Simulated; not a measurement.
Reactions of CH₆O₄SW, SMILES `C[O][W]([OH])([OH])([OH])=[S]`.

Computed with an electronic-structure code on PBE0-D4/def2-TZVP structures; ΔE is electronic, products minus reactants. CCSD(T)/CBS is the MP2 limit (def2-TZVPP, def2-QZVPP) plus CCSD(T) − MP2 in def2-TZVPP, frozen cores. This one scheme is used for every species. Functionals use def2-TZVPP. Triplets are unrestricted, without spin–orbit coupling. Elements past krypton have def2 core potentials. For W outer-core shells are correlated without core-valence functions, which leaves a few kJ/mol of doubt a bond. Each species was taken in one conformer, which may not be the lowest.

```tsv
reaction	B97M-V (kcal/mol)	CCSD/CBS(def2) (kcal/mol)	CCSD(T)/def2-SVP (kcal/mol)	CCSD(T)/CBS(def2) (kcal/mol)
`C[O][W]([OH])([OH])([OH])=[S]` → `[CH2]` (triplet) + `[OH][W]([OH])([OH])([OH])=[S]`	96.6	92.9	95.1	95.9
`C[O][W]([OH])([OH])([OH])=[S]` + H₂O → `[OH][W]([OH])([OH])([OH])=[S]` + CH₃OH	5.2	5.6	6.4	6.3
`C[O][W]([OH])([OH])([OH])=[S]` + `CCCCO` → `CCCCOC` + `[OH][W]([OH])([OH])([OH])=[S]`	0.4	0.7	2.3	1.2
`C[O][W]([OH])([OH])([OH])=[S]` + `CNCO` → `CN(C)CO` + `[OH][W]([OH])([OH])([OH])=[S]`	-3.7	-4.3	-2.7	-4.2
```

Largest T1 diagnostic: 0.022, for `[OH][W]([OH])([OH])([OH])=[S]`.

Wall-clock times of runs on species here: PBE0-D4/def2-TZVP vibrational analysis (8 runs), 0.8 s to 3.7 min each. They ran on 2 to 4 threads of various AMD EPYC, Arm Neoverse and Intel Xeon processors (where recorded), plus one NVIDIA H100 GPU for 2 of the runs. Some shared hosts and GPUs; development build.
